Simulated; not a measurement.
Relaxation path of Cl5Si2 (intended: SMILES Cl[Si](Cl)[Si](Cl)(Cl)Cl) (positions of Si4 and Cl6 exchanged). Method: B3LYP (VWN5)/def2-TZVP, unrestricted as run.

SMILES: Cl[Si](Cl)[Si](Cl)(Cl)Cl
```xyz
7

Cl     1.9331    -1.9074    -0.7668
Si     1.3393     0.0181    -0.5274
Cl     2.5548     0.8410     0.8772
Si    -1.3129     2.1434     0.2833
Cl    -1.6649    -0.7855     1.6595
Cl    -0.9018     0.1746     0.0404
Cl    -1.9475    -0.4843    -1.5662
```
Charge 0, spin multiplicity 2.

Energy above the end point at the optimiser's evaluations (trial steps that it rejected included):

| evaluation | kcal/mol |
|---|---|
| 1 | 237.72 |
| 9 | 127.94 |
| 18 | 58.98 |
| 26 | 58.60 |
| 35 | 55.19 |
| 43 | 0.26 |
| 52 | 0.04 |
| 60 | 0.02 |
| 69 | 0.01 |
| 77 | 0.01 |
| 86 | 0.00 |
| 94 | 0.00 |

Distances along the way (Å):

| evaluation | Cl3–Si4 | Si2–Si4 | Si4–Cl7 | Si2–Cl7 |
|---|---|---|---|---|
| 1 | 4.12 | 3.49 | 3.28 | 3.48 |
| 19 | 4.63 | 5.51 | 4.45 | 5.54 |
| 38 | 2.74 | 4.25 | 4.04 | 2.43 |
| 56 | 4.03 | 5.43 | 5.18 | 2.06 |
| 75 | 3.93 | 5.43 | 5.46 | 2.06 |
| 94 | 3.84 | 5.30 | 5.45 | 2.06 |

Outcome: it ends as separated Cl3Si + Cl2Si (closest contact Cl3···Si4 3.8 Å); very flat minimum (lowest mode 2 cm⁻¹; its symmetry is not resolved) (C1). On the way the run lingered on a plateau 58.8 kcal/mol above its end. Which piece holds the spin is not read from the run. Distances between the pieces and their soft modes are only loosely converged. Another start of this set ends 29.2 kcal/mol lower at this level (the intended structure, SMILES Cl[Si](Cl)[Si](Cl)(Cl)Cl; Cs). <S²> = 0.75.
